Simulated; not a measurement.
Consider the ligand exchange at the In–Cl bond: `C[CH2][In]([NH2])[Cl]` + H₂S → `C[CH2][In]([NH2])[SH]` + HCl.

Calculated with an electronic-structure code (gas phase, PBE0-D4/def2-TZVP geometries, no zero-point term in ΔE). CCSD(T)/CBS is the MP2 limit (def2-TZVPP, def2-QZVPP) plus CCSD(T) − MP2 in def2-TZVPP, frozen cores. This one scheme is used for every species. Functionals use def2-TZVPP. B3LYP here is the variant with VWN-RPA as its local correlation; programs differ in this. def2 core potentials past Kr. For In outer-core shells are correlated without core-valence functions, which leaves a few kJ/mol of doubt a bond. Each species was taken in one conformer, which may not be the lowest.

| level | ΔE (kJ/mol) |
| --- | --- |
| ωB97M-V | 39.5 |
| r2SCAN | 39.7 |
| B3LYP | 42.0 |
| CCSD/def2-TZVPP | 37.5 |
| HF/def2-QZVPP | 51.7 |
| MP2/def2-QZVPP | 35.4 |
| SCS-MP2/def2-QZVPP | 38.5 |
| MP2/CBS(def2) | 36.0 |

(1) What does CCSD(T)/CBS give? (An estimate is asked.)

Largest T1 diagnostic among the species: 0.013.

Answers

(1) The calculation gave: +37.1 kJ/mol. The listed levels differ from it by 2.4, 2.6, 4.9, 0.4, 14.6, -1.7, 1.4, -1.1 kJ/mol.

In def2-TZVPP, CCSD(T) changes the Hartree–Fock value by −15.8 kJ/mol (the triples alone add −2.1 kJ/mol) and MP2 changes it by −16.9 kJ/mol.

CCSD(T)/CBS has its own doubt, a few kJ/mol and more with outer-core shells, so smaller differences from it don't rank the levels.

Wall-clock times of runs on species here (2 to 13 atoms): B97M-V/def2-TZVPP single point (2 runs), 0.55 to 0.7 s each on 2 threads; PBE0-D4/def2-TZVP relaxation (4 runs), 0.6 s to 3.7 min each on 2 threads, plus one NVIDIA H100 GPU for 2 of the runs. The processor was AMD EPYC 7R13 (where recorded). Some hosts and some GPUs were shared, so the times are rough. The program was a development build.
